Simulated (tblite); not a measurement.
C5H7OSSi (doublet state).
Atom-mapped SMILES: `[CH2:1][c:2]1[cH:3][cH:4][c:5]([S:6][SiH3:7])[o:8]1` (hydrogens: H9, H10 on C1; H11 on C3; H12 on C4; H13, H14, H15 on Si7)

Structure optimised with GFN2-xTB, isolated species. This method treats the open shell by occupation alone, without spin polarisation.

(1) What internal coordinates does the optimisation give?

Results:

(1) 
```tsv
bond	length (pm)	order
C1–C2	135.8	single
C2–C3	141.7	aromatic
C3–C4	139.0	aromatic
C4–C5	138.0	aromatic
C5–S6	171.8	single
S6–Si7	217.9	single
C5–O8	135.6	aromatic
C2–O8	138.1	aromatic
C1–H9	107.3	single
C1–H10	107.2	single
C3–H11	107.0	single
C4–H12	107.1	single
Si7–H13, Si7–H14, Si7–H15	145.4	single
```

Bonds in one row agree within 1 pm and their mean is given. Orders are formal, as drawn. A selection of angles:
```tsv
angle	degrees
C2–C1–H9	121.0
C2–C1–H10	120.1
H9–C1–H10	118.9
C1–C2–C3	131.4
C1–C2–O8	120.8
C3–C2–O8	107.8
C2–C3–C4	107.4
C2–C3–H11	125.0
C4–C3–H11	127.6
C3–C4–C5	106.5
C3–C4–H12	128.2
C5–C4–H12	125.3
C4–C5–S6	132.4
C4–C5–O8	110.9
S6–C5–O8	116.6
C5–S6–Si7	94.6
S6–Si7–H13	100.2
S6–Si7–H14	107.3
H13–Si7–H14	112.5
H14–Si7–H15	115.4
C2–O8–C5	107.4
```

Torsions: C4–C5–S6–Si7 180° (antiperiplanar).

Si7 (silicon bonded to S and 3 H) is distorted tetrahedral (angles from 100.2° to 115.4°). Of the pairs four or more bonds apart, O8···H14 is among the closest relative to their van der Waals radii: 2.68 Å, 98 % of the sum of Bondi's values. O8 (oxygen bonded to 2 C) is bent (angle 107.4°). C4 (carbon bonded to 2 C and H) is planar (angles 128.2°, 125.3° and 106.5°, sum 360.0°, 0.00 Å off the plane of its three neighbours). C5 (carbon bonded to C, O and S) is planar (angles 132.4°, 116.6° and 110.9°, sum 360.0°, 0.00 Å off the plane of its three neighbours). The C–C distances run from 1.358 Å (C1–C2, drawn single) to 1.417 Å (C2–C3, aromatic), a spread of 0.059 Å. C3 (carbon bonded to 2 C and H) is planar (angles 127.6°, 125.0° and 107.4°, sum 360.0°, 0.00 Å off the plane of its three neighbours).

Point group: Cs (tolerance 0.08 Å). Its GFN2-xTB frequencies are all real (lowest 54 cm⁻¹). Torsions: H–C1–C2–C3 180° and 0°, C4–C5–S6–Si7 180°.

Hardware: an Arm Neoverse V2 with one thread, shared host. Cost: 1.4 s of wall time. That covers the optimisation of the geometry.

One conformer stands for the species.

The numbers are calculated, not measured.
